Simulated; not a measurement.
Input (CCSD(T)/aug-cc-pVTZ):

Input:
```yaml
crystal:
  periodic: [false, false, false]
  atoms:
    - {symbol: C, position_ang: [1.10126503, -0.42590153, 0.11882443]}
    - {symbol: N, position_ang: [0.05902261, 0.36914836, 0.25462138]}
    - {symbol: C, position_ang: [-1.13701915, 0.20228262, -0.27306636]}
    - {symbol: H, position_ang: [2.03612484, -0.17060416, 0.61036532]}
    - {symbol: H, position_ang: [1.07185192, -1.35069917, -0.47726420]}
    - {symbol: H, position_ang: [-1.39316111, -0.65888258, -0.90885189]}
    - {symbol: H, position_ang: [-1.91344924, 0.93786092, -0.08114727]}
basis:
  gaussian:
    orbitals: aug-cc-pVTZ
total_charge: -1
magnetization: {spin_polarized: false}
correlation: {method: ccsd_t, electrons: outside_noble_gas}
```

Output:

```
Functional definition: HF
integrals: 1.25 GiB planned
1312 factors; integrals over basis functions are off by at most 1.2e-3 eV
mean field: 0.76 GiB planned
mean field evaluation 1: about -3602.9790 eV, gradient 2.0e1 eV
mean field evaluation 2: about -3602.9805 eV, gradient 2.0e1 eV
mean field evaluation 4: about -3604.3940 eV, gradient 3.3e0 eV
mean field evaluation 8: about -3604.4244 eV, gradient 9.6e-2 eV
mean field evaluation 16: about -3604.4199 eV, gradient 6.2e-1 eV
mean field evaluation 32: about -3599.9888 eV, gradient 9.0e-4 eV
mean field -3604.42446507 eV, -132.4601559247 hartree, gradient 1.5e-6 eV, S^2 0.000000; 0 other end points of the search recorded, 0 dependent functions left out
3 core orbitals not correlated
reference -3604.42446507 eV, -132.4601559247 hartree; 9, 9 occupied and 218, 218 virtual orbitals, 1312 factors
second order -15.72423245 eV of doubles, -0.00000000 eV of singles
coupled cluster: 1.97 GiB planned
cycle   1  -15.57405224 eV  change    1.5e-1 eV  update   9.9e-2
cycle   2  -16.01135340 eV  change   -4.4e-1 eV  update   3.0e-2
cycle   3  -16.10894085 eV  change   -9.8e-2 eV  update   1.7e-2
cycle   4  -16.10229401 eV  change    6.6e-3 eV  update   5.7e-3
cycle   5  -16.09847954 eV  change    3.8e-3 eV  update   3.5e-3
cycle   6  -16.09906717 eV  change   -5.9e-4 eV  update   1.4e-3
cycle   7  -16.09884827 eV  change    2.2e-4 eV  update   6.1e-4
cycle   8  -16.09857502 eV  change    2.7e-4 eV  update   3.0e-4
cycle   9  -16.09859236 eV  change   -1.7e-5 eV  update   1.2e-4
cycle  10  -16.09867555 eV  change   -8.3e-5 eV  update   4.6e-5
cycle  11  -16.09862921 eV  change    4.6e-5 eV  update   2.3e-5
cycle  12  -16.09863732 eV  change   -8.1e-6 eV  update   8.1e-6
perturbative correction -0.83185456 eV, -0.0305700913 hartree
Total energy: -3621.35495695 eV, -133.0823400254 hartree
```

It need not be the lowest isomer of its formula. Whether it binds its extra electron was not tested at this geometry.
